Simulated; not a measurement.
Program: an electronic-structure code.

Input file:

```yaml
accuracy: low
crystal:
  lattice:
    - [10.256688, 0.0, 0.0]
    - [0.0, 10.256688, 0.0]
    - [0.0, 0.0, 10.256688]
  atoms:
    - { symbol: O, position: [0.46614361, 0.3130804, 0.01555578] }
    - { symbol: C, position: [0.48290736, 0.30524649, 0.12730465] }
    - { symbol: S, position: [0.52064234, 0.30606937, 0.2753579] }
    - { symbol: O, position: [0.13083523, 0.04418893, 0.33975583] }
    - { symbol: C, position: [0.19857706, -0.042813, 0.30899414] }
    - { symbol: S, position: [0.26844909, -0.17626899, 0.27601808] }
    - { symbol: O, position: [0.92186854, 0.51479564, 0.57829929] }
    - { symbol: C, position: [0.901833, 0.5152494, 0.69027484] }
    - { symbol: S, position: [0.88030634, 0.54107947, 0.8417372] }
    - { symbol: O, position: [0.03814886, 0.79967738, 0.71028798] }
    - { symbol: C, position: [0.12988624, 0.76696483, 0.76901103] }
    - { symbol: S, position: [0.23997758, 0.70694067, 0.86140478] }
    - { symbol: O, position: [0.79318823, 0.93563701, 0.85080962] }
    - { symbol: C, position: [0.68711133, 0.94241074, 0.89281217] }
    - { symbol: S, position: [0.53139715, 0.95126257, 0.90915474] }
    - { symbol: O, position: [0.69878201, 0.27836495, 0.52096734] }
    - { symbol: C, position: [0.64209846, 0.26234839, 0.61475747] }
    - { symbol: S, position: [0.57359988, 0.23126603, 0.74617001] }
    - { symbol: O, position: [0.59789454, 0.58219888, 0.52056209] }
    - { symbol: C, position: [0.57484933, 0.69079844, 0.5319434] }
    - { symbol: S, position: [0.53666918, 0.83272488, 0.56531233] }
    - { symbol: O, position: [0.7257321, 0.95931831, 0.30095908] }
    - { symbol: C, position: [0.79200137, 0.87094397, 0.3186561] }
    - { symbol: S, position: [0.87341492, 0.75016796, 0.35739798] }
    - { symbol: O, position: [0.19547969, 0.3495511, -0.10745148] }
    - { symbol: C, position: [0.17939022, 0.38929396, -0.00437394] }
    - { symbol: S, position: [0.14324516, 0.44280669, 0.12784149] }
    - { symbol: O, position: [0.3182162, 0.09735863, 0.98798171] }
    - { symbol: C, position: [0.2098316, 0.07156881, 0.96268954] }
    - { symbol: S, position: [0.06105606, 0.03315409, 0.96111924] }
basis:
  ecutwfc: 500.0
kpoints:
  mp_grid: { grid: [1, 1, 1] }
hamiltonian:
  xc: r2scan
  dispersion: d3bj
scf:
  occupations: { method: fermi_dirac, width: 0.02 }
  lower_state_search: "off"
  max_iter: 55
md:
  timestep: -0.5
  n_steps: 25
  ensemble: nve
  temperature: 500.0
  initial_velocities: maxwell_boltzmann
  seed: 49871
```

Launched with:

```bash
$ dft run input.yaml --threads 4 --pin off --max-ram 10240MiB --backend cpu --events-out ev --progress --plain --runs-dir out
```

Q: Does this input run?

A: The program refused the input.

```
Error: invalid value for `md.timestep`: must be finite and > 0; got -0.5 fs
```

Timing: the r2SCAN-D3(BJ) dynamics run behind this (30 atoms in its input) lasted 0.04 s of wall time on 4 threads of AMD EPYC 7R13 (Zen 3). The host was shared, so the time is rough. The program was a development build.
